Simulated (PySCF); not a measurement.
In(F)2(OH)(OH2) (F2H3InO2), SMILES O.[OH][In]([F])[F] (of its parts, which are bonded in the computed structure), neutral, multiplicity 1.

Geometry optimised at B3LYP-D3(BJ)/def2-SVP. The def2 effective core potentials stand for the cores of In; spin–orbit coupling is left out. One conformer was computed; it need not be the lowest.

Computed with C-PCM-B3LYP/def2-SVP (PySCF 2.14.0).

The values are the electrostatic part of the solvation free energy, E(continuum) − E(gas) at the gas-phase geometry, in a cavity of scaled van der Waals radii (PySCF's table); cavitation and dispersion terms are not included. A continuum can't describe solvent molecules that bind to the metal. In vacuum the orbital gap is 6.13 eV. The dipole moment in vacuum is 3.32 D.

Task: Estimate the values in water (ε = 78.36), acetone (ε = 20.49), n-hexane (ε = 1.88). (Estimate from the structure and the level; the computed values follow.)

Result: 
```
solvent       ε  ΔG(elec) (kcal/mol)  dipole (D)  gap (eV)
--------  -----  -------------------  ----------  --------
water     78.36                -16.2        3.82      6.13
acetone   20.49                -15.6        3.80      6.13
n-hexane   1.88                 -7.4        3.54      6.14
```
